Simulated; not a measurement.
Neutral protactinium, configuration [Rn] 5f2 7s2 7d1 (not the ground configuration).

All-electron calculation, non-relativistic Kohn-Sham, LDA (Slater exchange, Perdew-Zunger correlation), spin-polarised, spherical densities, point nucleus; open shells are filled with parallel spins first (spin-orbit coupling, left out, can overturn this in heavy ions); relativity is left out, which matters for an element this heavy. Program: a radial shooting solver on a logarithmic mesh with Libxc functionals.

Energy parts (eV):
part                       energy
total                  -680314.25
kinetic                 680123.38
electron-nucleus      -1613781.29
Hartree                 264698.96
exchange-correlation    -11355.31

Orbitals (lengths in bohr, moments of r in powers of bohr; <r^-3> diverges for s and p1/2):
orbital  occ.  eigenvalue (eV)  <r^-3>
1s up       1        -98138.12       -
1s down     1        -98138.12       -
2s up       1        -16981.20       -
2s down     1        -16981.18       -
2p up       3        -16426.08   27170
2p down     3        -16426.07   27170
3s up       1        -4262.564       -
3s down     1        -4262.339       -
3p up       3        -3990.959    6132
3p down     3        -3990.750    6132
3d up       5        -3481.967    1114
3d down     5        -3481.807    1114
4s up       1        -1067.823       -
4s down     1        -1067.698       -
4p up       3        -943.1546    1570
4p down     3        -943.0244    1570
4d up       5        -710.5115   261.1
4d down     5        -710.3650   261.1
4f up       7        -388.6989   66.40
4f down     7        -388.4950   66.40
5s up       1        -235.4713       -
5s down     1        -234.5953       -
5p up       3        -187.7791   368.7
5p down     3        -186.8476   369.9
5d up       5        -104.8420   50.34
5d down     5        -103.7992   50.54
5f up       2         -13.7878   6.080
5f down     0         -12.7389   6.023
6s up       1         -40.0426       -
6s down     1         -39.1909       -
6p up       3         -26.5688   61.77
6p down     3         -25.8648   60.35
6d up       0          -7.7314   4.793
6d down     0          -7.3893   4.564
7s up       1          -6.0365       -
7s down     1          -5.8801       -
7p up       0          -3.4442   6.844
7p down     0          -3.2711   7.026
7d up       1          -0.8174  0.3037
7d down     0          -0.5796  0.2888

The highest occupied level is 7d up at -0.817 eV. The configuration is held as typed, so some empty levels lie below it. The electron density at the nucleus is 5.43e+05 e/bohr^3. The spin density at the nucleus is -0.157 e/bohr^3 (1s 0.001, 2s -0.099, 3s -0.184, 4s 0.001, 5s -1.162, 6s 1.261, 7s 0.024). Summed over all electrons, <r^2> = 203.4 bohr^2, which gives a Langevin (diamagnetic) susceptibility term of -161 x 10^-6 cm^3/mol. The density falls to 0.001 e/bohr^3 at r = 5.48 bohr. Spin moment in Bohr magnetons: 3. Virial ratio -V/T = 2.00028.

Time and hardware: the calculation behind this took 0.4 s of wall time on one thread (processor not recorded).
